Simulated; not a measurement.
Eu3+, 60 electrons, occupied as [Kr] 4d10 4f6 5s2 5p5.75 6p0.25 (fractional occupations, a model configuration).

All-electron calculation, Dirac Kohn-Sham, PBE, spin-unpolarised, spherical densities, finite nucleus; open shells are shared between the two j in proportion to 2j + 1; Fermi nuclear charge, rms radius 5.1115 fm. Program: a radial shooting solver on a logarithmic mesh with Libxc functionals.

Energy parts (eV):
part                      energy
total                 -295231.20
kinetic                320979.85
electron-nucleus      -722496.17
Hartree                112873.34
exchange-correlation    -6588.22

Orbitals (lengths in bohr, moments of r in powers of bohr):
orbital       occ.  eigenvalue (eV)      <r^2>
1s1/2            2        -48346.34  0.0006793
2s1/2            2        -7963.443    0.01062
2p1/2            2        -7557.018   0.007725
2p3/2            4        -6909.040   0.008963
3s1/2            2        -1779.093    0.07107
3p1/2            2        -1603.475    0.06632
3p3/2            4        -1471.397    0.07346
3d3/2            4        -1167.345    0.05887
3d5/2            6        -1138.613    0.06087
4s1/2            2        -380.0799     0.3609
4p1/2            2        -312.1719     0.3805
4p3/2            4        -282.9165     0.4194
4d3/2            4        -171.0296     0.4834
4d5/2            6        -165.7579     0.4988
4f5/2      2.57143         -35.1230     0.9669
4f7/2      3.42857         -34.4406     0.9911
5s1/2            2         -74.3118      2.033
5p1/2      1.91667         -55.3045      2.512
5p3/2      3.83333         -51.0389      2.791
5d3/2            0         -25.8947      5.267
5d5/2            0         -25.4592      5.435
5f5/2            0         -10.0698      23.90
5f7/2            0         -10.0498      24.04
6s1/2            0         -23.0575      11.03
6p1/2    0.0833333         -18.4007      14.52
6p3/2     0.166667         -17.6445      15.69

The highest occupied level is 6p3/2 at -17.644 eV. The configuration is held as typed, so some empty levels lie below it. Summed over all electrons, <r^2> = 38.62 bohr^2, which gives a Langevin (diamagnetic) susceptibility term of -30.6 x 10^-6 cm^3/mol. The density falls to 0.001 e/bohr^3 at r = 3.53 bohr.

The calculation behind this took 0.19 s of wall time on one thread (processor not recorded).
